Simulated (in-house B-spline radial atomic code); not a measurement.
Radial electron density of Am⁺, [Rn] 5f7 7s1. Method: scalar-relativistic (X2C) r2SCAN0, spin-polarised, spherical fractional occupations, Fermi nucleus of rms radius 5.9048 fm. Calculated with an all-electron radial atomic-structure program (B-spline basis).

One-electron X2C: radii and densities carry no picture-change correction, so inner-shell <1/r> comes out high (for 1s by about 2 % at Z = 33, 5 % at 54, 10 % at 75, 30 % at 118) and <r> low.

Columns: r (bohr), 4πr²n(r) (electrons per bohr), bar.

```
0.000211    7.721 ##
0.000266    10.27 ##
0.000337    13.59 ###
0.000426    17.81 ####
0.000539    23.19 #####
0.000681    29.91 #######
0.000861    38.29 #########
 0.00109    48.61 ###########
 0.00138       61 ##############
 0.00174    75.15 ##################
  0.0022    91.15 #####################
 0.00279    108.3 #########################
 0.00353    124.8 #############################
 0.00446    138.7 #################################
 0.00564    147.7 ###################################
 0.00713    149.5 ###################################
 0.00902    143.5 ##################################
  0.0114    132.2 ###############################
  0.0144    122.3 #############################
  0.0182    122.6 #############################
  0.0231    139.6 #################################
  0.0292    167.4 #######################################
  0.0369    187.5 ############################################
  0.0467    181.8 ###########################################
   0.059    157.5 #####################################
  0.0746    148.4 ###################################
  0.0944    169.9 ########################################
   0.119    181.3 ###########################################
   0.151    146.7 ##################################
   0.191    113.4 ###########################
   0.242    125.8 ##############################
   0.305      129 ##############################
   0.386    86.48 ####################
   0.489    50.31 ############
   0.618    43.54 ##########
   0.781    36.46 #########
   0.988    23.77 ######
    1.25    15.51 ####
    1.58    10.31 ##
       2    5.517 #
    2.53    2.264 #
     3.2    0.865 
    4.04   0.3852 
    5.11   0.1499 
    6.47  0.03546 
    8.18 0.004235 
    10.3 0.0002315 
    13.1 3.962e-06
```

On this grid the curve has 4 maxima, near 0.00713, 0.0369, 0.119, 0.305 bohr.

The 5f up radial function P(r) = rR(r), positive near the nucleus:

```csv
r (bohr),P
0.0182,0.001303
0.0292,0.006343
0.0467,0.02715
0.0746,0.09637
0.119,0.2578
0.191,0.451
0.305,0.3477
0.489,-0.2732
0.781,-0.8714
1.25,-0.8452
2,-0.4639
3.2,-0.1628
5.11,-0.03449
8.18,-0.002723
```

The calculation behind this took 1.2 s on one thread (processor not recorded).
